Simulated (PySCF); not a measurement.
F3Hf, charge +1, singlet, at a GFN2-xTB geometry (such geometries of metal compounds can be far from the true shape) (the multiplicity is a formal guess) (core potentials on Hf); HF/def2-SVP (PySCF).

This input is right and runs as meant.

Input for PySCF:
```python
from pyscf import gto, scf

mol = gto.M(
    atom='''
Hf
F  1 1.861804
F  1 1.861804 2 96.653433
F  1 1.861804 3 96.653433 2 97.530104
''',
    basis='def2-svp',
    ecp={'Hf': 'def2-svp'},
    charge=1,
    verbose=4,
)

mf = scf.RHF(mol)
mf.kernel()
mf.analyze()
```

It converges to -345.46597 Eh.

Edit:
```diff
 F  1 1.861804
-F  1 1.861804 2 96.653433
+F  1 1.861804 2 1.686921
 F  1 1.861804 3 96.653433 2 97.530104
```

Q: Predict the outcome of the edited job.

A: The angle in row 3 of the Z-matrix is in radians. The run ends without an error, but with the wrong result: 246.00407 Eh against -345.46597 Eh for the correct input (591.47 Eh). Signs: nuclear repulsion 904.87 Eh in place of 138.32 Eh.

Edit:
```diff
 F  1 1.861804
-F  1 1.861804 2 96.653433
+F  4 1.861804 2 96.653433
 F  1 1.861804 3 96.653433 2 97.530104
```

Q: What does the program do after this edit?

A: Row 3 of the Z-matrix refers to an atom that comes later. The program stops before any SCF cycle: `IndexError: list index out of range`.

Edit:
```diff
 mf = scf.RHF(mol)
-mf.kernel()
-mf.analyze()
+mf.kernel
+print('E =', mf.e_tot)
```

Q: What happens when this is run?

A: mf.kernel was named but not called. No SCF is run; the script ends without an error and prints an energy of 0.
